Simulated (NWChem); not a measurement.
System: AlH5O2; SMILES of its parts O.[AlH2][OH]

```xyz
8

Al     0.7334     0.2753     0.0023
H      1.4630     0.0786    -1.4046
H      1.5583     0.4261     1.3559
O     -0.8687     1.0105    -0.0453
H     -1.1421     1.8168     0.3931
O     -0.3664    -1.4015     0.0819
H     -1.1714    -0.8308     0.0520
H     -0.3616    -1.9407    -0.7197
```
Atoms are numbered in this order, from 1.

All runs: NWChem. Pople sets run with spherical d functions. Structure relaxed at the PBE0/def2-SVP level. Level PBE/6-31G*: energy and gradient on several grids; changes count from the extra-fine grid, which is no exact limit either.

```tsv
grid	size of the energy change (μHa)	largest change of a gradient component (μHa/bohr)	time, medium = 1 (rough)
xcoarse	5000	2000	about 1
coarse	50	200	about 1
medium	< 10	50	about 1
fine	< 10	< 30	about 1
xfine	< 10	< 30	2
```
